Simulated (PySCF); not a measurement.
Gas-phase XPS of [Cu(NCMe)2]+, computed

[Cu(NCMe)2]+, C₄H₆CuN₂ (charge +1 and singlet state).
Geometry (PBE0-D3(BJ)/def2-SVP, Å), atoms numbered from 1 in this order:
```
atom  x, y, z in Å
Cu1    0.010   -0.001    0.002
N2     0.014   -0.006    1.865
C3     0.014   -0.009    3.019
C4     0.013   -0.012    4.462
H5    -1.023   -0.055    4.831
H6     0.492    0.905    4.835
H7     0.566   -0.888    4.831
N8     0.005    0.000   -1.862
C9    -0.003    0.001   -3.016
C10   -0.012    0.003   -4.458
H11   -0.633   -0.828   -4.825
H12    1.014   -0.116   -4.835
H13   -0.426    0.954   -4.825
```

Method used: PySCF 2.14.0, delta-SCF UKS SCAN, pcX-2 on the ionised atom (unc-x2c-TZVPall on a metal), pcseg-1 elsewhere, spin-free X2C. Binding energies are ΔSCF values: E(core-ionised, relaxed orbitals) − E(ground state) at a fixed geometry, referred to the vacuum level.

Problem. What binding energy does each computed site have?

Solution. 
```csv
atom(s),environment,level,binding energy (eV),2p1/2 (eV),above the level's lowest (eV),count
Cu1,copper bonded to 2 N,Cu 2p3/2,942.63,963.29,0.00,1
N2/N8,nitrogen bonded to C and Cu,N 1s,410.22,–,0.00,2
C3/C9,carbon bonded to C and N,C 1s,297.05,–,+0.74,2
C4/C10,carbon bonded to C and 3 H,C 1s,296.31,–,0.00,2
```

Lowest listed C 1s: C4/C10, bonded to C and 3 H. Highest, 0.74 eV above it: C3/C9, bonded to N and C.

Problem. Which photon wavelength matches the N 1s of N2 (atom 2)/N8 threshold?

Solution. λ = hc/E = 12398.42 eV Å / 410.22 eV = 30.224 Å.

Problem. Which effective nuclear charge Zeff reproduces each element's mean 1s value in the hydrogen-like formula E = 13.606 eV × Zeff²?

Solution. C (Z = 6): mean 296.7 eV, Zeff = 4.67, Z − Zeff = 1.33; N (Z = 7): mean 410.2 eV, Zeff = 5.49, Z − Zeff = 1.51. Means run over the listed sites, weighted by atom count.

The first atom of each set that the bonding makes equivalent was ionised and stands for the set. 2p3/2 and 2p1/2 are the ΔSCF energy of one spin-free 2p hole plus the eigenvalues of a spin–orbit and ligand-field matrix of the shell. 2p1/2 minus 2p3/2 (ligand field included): Cu 20.65 eV. Satellites of the metal's 2p lines aren't described. The species carries charge +1, so core ionisation leaves charge +2. Isolated species at its PBE0-D3(BJ)/def2-SVP geometry, gas phase. Metal 2p energies of this one-determinant scheme are less reliable than its 1s energies.

The PySCF run behind this (13 atoms in its input) took 37 s on one thread of Intel Xeon 6975P-C, with a peak memory of 0.74 GiB. The host was shared with other jobs, which can slow a run.
